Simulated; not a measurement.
Calculated with an electronic-structure code (gas phase, PBE0-D4/def2-TZVP geometries, no zero-point term in ΔE). CBS: MP2 limit from def2 TZ/QZ plus the TZ coupled-cluster correction, frozen cores. This one scheme is used for every species. DFT in def2-TZVPP. One conformer a species, not always the lowest. Close contacts that the SMILES don't draw, and that count in the energies: Al···F 1.99 Å in `[F][Al]([F])[S][AlH2]`.

Consider the ligand exchange at the Al–S bond: `[F][Al]([F])[S][AlH2]` + `[SiH3]N[SiH3]` → `[AlH2][N]([SiH3])[SiH3]` + `[F][Al]([F])[SH]`.

```tsv
level	ΔE (kJ/mol)
revPBE	42.5
LC-ωPBE	47.0
CCSD(T)/def2-SVP	49.3
CCSD(T)/def2-TZVPP	36.2
```

What does CCSD(T)/CBS give? (An estimate is asked.)

The program gave: +40.4 kJ/mol. The listed levels differ from it by 2.1, 6.6, 8.9, -4.2 kJ/mol.

Largest T1 diagnostic among the species: 0.012.

From PBE to PBE0 (25 % exact exchange), in def2-TZVPP and without D4, ΔE moves by +3.5 kJ/mol. At CCSD(T), def2-SVP lies +8.9 kJ/mol from the extrapolated value and def2-TZVPP −4.1 kJ/mol. Leaving LDA and LC-ωPBE aside and taking each functional with its dispersion term where it has one, the values, not all of them listed here, spread over 21.0 kJ/mol, from BLYP-D4 to r2SCAN0-D4. LDA lies +4.7 kJ/mol from PBE without D4.

CCSD(T)/CBS has its own doubt, a few kJ/mol and more with outer-core shells, so smaller differences from it don't rank the levels.

Wall-clock times of runs on species here (5 to 12 atoms): BLYP-D4/def2-TZVPP single point (4 runs), 0.75 to 3.6 s each; PBE0-D4/def2-TZVP vibrational analysis (4 runs), 26 s to 2.8 min each. They ran on 2 to 4 threads of Arm Neoverse V1 or Intel Xeon 6975P-C (where recorded). Some hosts were shared, and the program was a development build.
